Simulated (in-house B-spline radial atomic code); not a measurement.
Ionisation energies with and without relativity, with size and susceptibility from the Dirac run. Dirac energy differences include first-order Breit, QED and recoil terms. NIST's values go from ground level to ground level; the uncertainty of those that are theory runs from under 0.1 % in few-electron ions to several per cent in heavy many-electron ones. Computed with a radial B-spline atomic code at the basis-set limit: non-relativistic Hartree-Fock and Dirac-Hartree-Fock, averages of the configuration (point nuclei without relativity, finite nuclei with it).

Some pairs differ by more than the removed electron.

```json
{"ion": "Li+", "configuration": "1s2", "configuration after": "1s1", "ionisation non-relativistic (eV)": "74.46", "ionisation Dirac Breit and QED (eV)": "74.45", "tabulated value (eV)": "75.6401", "tabulated kind": "tabulated theory", "radius at density 0.001 (bohr)": "1.823", "diamagnetic susceptibility (10⁻⁶ cm³/mol)": "-0.70522"}
{"ion": "Be+", "configuration": "[He] 2s1", "configuration after": "1s2", "ionisation non-relativistic (eV)": "?", "ionisation Dirac Breit and QED (eV)": "?", "tabulated value (eV)": "?", "tabulated kind": "measured", "radius at density 0.001 (bohr)": "?", "diamagnetic susceptibility (10⁻⁶ cm³/mol)": "?"}
{"ion": "Si+", "configuration": "[Ne] 3s2 3p1", "configuration after": "[Ne] 3s2", "ionisation non-relativistic (eV)": "15.71", "ionisation Dirac Breit and QED (eV)": "15.70", "tabulated value (eV)": "16.34585", "tabulated kind": "measured", "radius at density 0.001 (bohr)": "3.955", "diamagnetic susceptibility (10⁻⁶ cm³/mol)": "-15.898"}
{"ion": "P+", "configuration": "[Ne] 3s2 3p2", "configuration after": "[Ne] 3s2 3p1", "ionisation non-relativistic (eV)": "18.47", "ionisation Dirac Breit and QED (eV)": "18.46", "tabulated value (eV)": "19.76949", "tabulated kind": "semi-empirical", "radius at density 0.001 (bohr)": "3.85", "diamagnetic susceptibility (10⁻⁶ cm³/mol)": "-16.619"}
{"ion": "Tc+", "configuration": "[Kr] 4d5 5s1", "configuration after": "[Kr] 4d5", "ionisation non-relativistic (eV)": "13.08", "ionisation Dirac Breit and QED (eV)": "13.51", "tabulated value (eV)": "15.26", "tabulated kind": "semi-empirical", "radius at density 0.001 (bohr)": "4.252", "diamagnetic susceptibility (10⁻⁶ cm³/mol)": "-34.398"}
{"ion": "I+", "configuration": "[Kr] 4d10 5s2 5p4", "configuration after": "[Kr] 4d10 5s2 5p3", "ionisation non-relativistic (eV)": "18.96", "ionisation Dirac Breit and QED (eV)": "19.01", "tabulated value (eV)": "19.13126", "tabulated kind": "measured", "radius at density 0.001 (bohr)": "4.213", "diamagnetic susceptibility (10⁻⁶ cm³/mol)": "-40.277"}
{"ion": "Pb+", "configuration": "[Xe] 4f14 5d10 6s2 6p1", "configuration after": "[Xe] 4f14 5d10 6s2", "ionisation non-relativistic (eV)": "?", "ionisation Dirac Breit and QED (eV)": "?", "tabulated value (eV)": "?", "tabulated kind": "measured", "radius at density 0.001 (bohr)": "?", "diamagnetic susceptibility (10⁻⁶ cm³/mol)": "?"}
{"ion": "Np+", "configuration": "[Rn] 5f4 6d1 7s1", "configuration after": "[Rn] 5f5", "ionisation non-relativistic (eV)": "4.64", "ionisation Dirac Breit and QED (eV)": "11.19", "tabulated value (eV)": "11.5", "tabulated kind": "semi-empirical", "radius at density 0.001 (bohr)": "4.81", "diamagnetic susceptibility (10⁻⁶ cm³/mol)": "-63.506"}
{"ion": "Bk+", "configuration": "[Rn] 5f9 7s1", "configuration after": "[Rn] 5f9", "ionisation non-relativistic (eV)": "?", "ionisation Dirac Breit and QED (eV)": "?", "tabulated value (eV)": "?", "tabulated kind": "semi-empirical", "radius at density 0.001 (bohr)": "?", "diamagnetic susceptibility (10⁻⁶ cm³/mol)": "?"}
{"ion": "Md+", "configuration": "[Rn] 5f13 7s1", "configuration after": "[Rn] 5f13", "ionisation non-relativistic (eV)": "9.75", "ionisation Dirac Breit and QED (eV)": "11.68", "tabulated value (eV)": "12.4", "tabulated kind": "semi-empirical", "radius at density 0.001 (bohr)": "4.39", "diamagnetic susceptibility (10⁻⁶ cm³/mol)": "-52.916"}
```

(1) Fill in the row of Be+.

(2) Fill in the row of Pb+.

(3) Fill in the row of Bk+.

## Answers

(1) ionisation non-relativistic (eV): 18.13; ionisation Dirac Breit and QED (eV): 18.13; tabulated value (eV): 18.21115; radius at density 0.001 (bohr): 3.455; diamagnetic susceptibility (10⁻⁶ cm³/mol): -5.1893.

(2) ionisation non-relativistic (eV): 13.04; ionisation Dirac Breit and QED (eV): 13.22; tabulated value (eV): 15.0325; radius at density 0.001 (bohr): 4.278; diamagnetic susceptibility (10⁻⁶ cm³/mol): -45.686.

(3) ionisation non-relativistic (eV): 9.46; ionisation Dirac Breit and QED (eV): 11.09; tabulated value (eV): 11.9; radius at density 0.001 (bohr): 4.514; diamagnetic susceptibility (10⁻⁶ cm³/mol): -56.6.

Cost: 40 timed runs behind this took 0.01 to 2.7 s of wall time each (median 0.21 s), on one thread (processor not recorded).
